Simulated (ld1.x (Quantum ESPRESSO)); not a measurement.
**What one change does to a pseudopotential (polonium, TM)**

Po, norm-conserving Troullier–Martins (Kleinman–Bylander form), made with ld1.x (Quantum ESPRESSO) 7.5 (PBEsol, fully relativistic). Core [Xe] 4f14 5d10, reference 6s2 6p3 (charge +1). Waves: 6s (bound): rc 1.70 bohr; 6p (bound): rc 1.75 bohr; 6d channel at 0.35 Ry: rc 1.65 bohr. Local part: all-electron potential smoothed inside 1.60 bohr (lloc = -1). Core correction: a·sin(br)/r model core inside 1.40 bohr.

Open shells are filled in proportion to 2j + 1 (rel_dist='average').

All-electron outer shells of the reference configuration (PBEsol, scalar-relativistic, ld1.x):

```
shell  level (eV)  outermost node (bohr)  outermost maximum (bohr)
   6s      -25.06                   0.96                      1.77
   6p      -13.02                   1.10                      2.24
```

Change: wave 6d channel at 0.35 Ry: rc 1.65 bohr becomes 6d channel at 0.35 Ry: rc 1.30 bohr.

Cutoffs: the cutoffs (Ry, on a coarse ladder) from which the occupation-weighted sum of valence levels, in a spherical-Bessel basis at the reference potential, stays within 10 and 1 mRy of its value at 400 Ry; they do not see the model core or the augmentation charge, which bear on the density cutoff. Errors are all-electron minus pseudo energies relative to the spin-unpolarised reference configuration.

Q: How do hardness, ghosts and transferability respond?

A: The potential gets neither clearly harder nor softer (40 Ry and 90 Ry → 40 Ry and 90 Ry); both files keep a bound ghost (d, p, s); the errors of the 7 common tests hardly move; the range in which the d5/2 phases agree widens (upper end 0.9 → 2.5).

| quantity | base | changed |
| --- | --- | --- |
| cutoff, loose | 40 Ry | 40 Ry |
| cutoff, tight | 90 Ry | 90 Ry |
| bound ghosts | s, d3/2, d5/2, p3/2, p1/2 | s, d5/2, d3/2, p3/2, p1/2 |
| error for 6s2 6p4, meV [ΔE -9.43 eV] | -31 | -31 |
| error for 6s2 6p2, meV [ΔE 17.25 eV] | -29 | -29 |
| error for 6s2 6p1, meV [ΔE 43.06 eV] | -121 | -121 |
| error for 6s0 6p6, meV [ΔE 13.29 eV] | -54 | -54 |
| error for 6s1 6p5, meV [ΔE 1.78 eV] | -9.1 | -9.1 |
| error for 6s1 6p4, meV [ΔE 11.90 eV] | -28 | -28 |
| error for 6s2 6p3.5, meV [ΔE -5.64 eV] | -7.6 | -7.6 |
| s: phases at 1.89 bohr within 0.05 rad from the reference energy up to (Ry; the scan ends near 5) | 4.2 | 4.2 |
| p1/2: phases at 1.89 bohr within 0.05 rad from the reference energy up to (Ry; the scan ends near 5) | -0.8 | -0.8 |
| p3/2: phases at 1.89 bohr within 0.05 rad from the reference energy up to (Ry; the scan ends near 5) | -0.2 | -0.2 |
| d3/2: phases at 1.89 bohr within 0.05 rad from the reference energy up to (Ry; the scan ends near 5) | 0.9 | 1.2 |
| d5/2: phases at 1.89 bohr within 0.05 rad from the reference energy up to (Ry; the scan ends near 5) | 0.9 | 2.5 |

 A true bound ghost makes a file unfit for plane-wave use even where its test errors are small: the radial tests pick states by their node count and pass the ghost by.

The phases are scanned on a grid, which can step over a narrow ghost, so a range of agreement may be shorter than given.

Two timed runs behind this needed 2.1 s of wall time each, on one thread (processor not recorded).
